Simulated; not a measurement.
Results of a calculation; reference values are marked as such.
Problem. These are the eigenvalues of the occupied orbitals of an atom or ion with whole-number occupations (eV). Level of theory: Dirac Kohn-Sham, PBE, spin-unpolarised, spherical densities, point nucleus (a radial shooting solver on a logarithmic mesh with Libxc functionals).

orbital  eigenvalue
1s1/2     -107135.4
2s1/2     -19953.38
2p1/2     -19224.22
2p3/2     -15972.40
3s1/2     -5153.374
3p1/2     -4823.397
3p3/2     -4080.515
3d3/2     -3553.710
3d5/2     -3400.487
4s1/2     -1456.916
4p1/2     -1309.919
4p3/2     -1119.111
4d3/2     -883.6519
4d5/2     -848.2107
4f5/2     -539.6123
4f7/2     -530.6313
5s1/2     -488.2407
5p1/2     -431.7753
5p3/2     -386.0571
5d3/2     -301.1533
5d5/2     -293.7750

Which element is it, and in what charge state? The configuration may be excited. Open shells, if any, are shared by 2j + 1.

Solution. Z = 89, actinium, charge +14: Ac14+ in [Xe] 4f14 5d7. The list shows which subshells hold electrons but not how many an open one holds; the 1s level, -3937.2 hartree, gives Z - s = 88.7 by -(Z - s)^2/2, which with screening and relativity narrows Z to a few neighbours, and the depths of the outer levels then fix element, charge and occupations together.

The run behind this needed 0.21 s on one thread (processor not recorded).
